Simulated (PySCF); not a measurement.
Species: C4H9Si (doublet state).
SMILES with atom numbers: `[SiH3:1][C:2]1[CH2:3][CH2:4][CH2:5]1` (hydrogens: H6, H7, H8 on Si1; H9, H10 on C3; H11, H12 on C4; H13, H14 on C5)

The calculation used UKS B3LYP, pcH-1 on C H Si, non-relativistic, mean-field spin-orbit, GIAO in PySCF. Geometry: GFN2-xTB; no solvent, vibrations or thermal averaging. The geometry wasn't refined by DFT: couplings that depend on bond lengths, twists or pyramidal angles can differ widely from those at the functional's own minimum. No stability test was run, so a lower SCF solution isn't excluded.

Problem. Where do the isotropic ENDOR lines of H9/H10/H13/H14, H6/H7/H8 and H11/H12 fall at 346.2 mT, to first order?

Solution. For S = 1/2 in fast tumbling each set of equivalent nuclei gives two lines, ν± = |νn ± a/2| to first order, with νn = g_N μN B/h and μN/h = 7.62259 MHz/T.

```json
{"nuclei": "H9/H10/H13/H14", "isotope": "1H", "g_N": "5.5857", "νn (MHz)": "14.74", "a_iso (MHz)": "109.50", "lower line (MHz)": "40.01", "upper line (MHz)": "69.49"}
{"nuclei": "H6/H7/H8", "isotope": "1H", "g_N": "5.5857", "νn (MHz)": "14.74", "a_iso (MHz)": "39.65", "lower line (MHz)": "5.08", "upper line (MHz)": "34.56"}
{"nuclei": "H11/H12", "isotope": "1H", "g_N": "5.5857", "νn (MHz)": "14.74", "a_iso (MHz)": "-3.66", "lower line (MHz)": "12.91", "upper line (MHz)": "16.57"}
```

Problem. Which pairs are centred on the nuclear Larmor frequency, and which on half the coupling?

Solution. Centred on νn, since |a| < 2νn: H11/H12. Centred on |a|/2 and split by 2νn: H9/H10/H13/H14 and H6/H7/H8.

Problem. At what field would the lower line of H9/H10/H13/H14 fall to zero frequency?

Solution. Where νn = |a|/2, that is B = 54.75 MHz/(5.5857 × 7.62259 MHz/T) = 1290 mT, as far as first order holds there.

Class means assume fast exchange of nuclei equivalent by connectivity; if that motion is slow, each nucleus keeps its own coupling. The three 1H nuclei of mean +39.6 MHz run from 9.3 to 79.8 MHz in the frozen geometry.

The Mulliken spin populations are largest on C2 (+0.96), C3 (-0.09) and C5 (-0.09). No atom but C2 exceeds +0.15. The positive populations add up to 1.22 and the negative ones to -0.22, together 2S = 1. The angles at C2 add up to 359.9°, so it is planar.

The PySCF run behind this (14 atoms in its input) took 39 s of wall time on one thread of Arm Neoverse V1, with a peak memory of 0.86 GiB. The host was shared, so the time is rough.
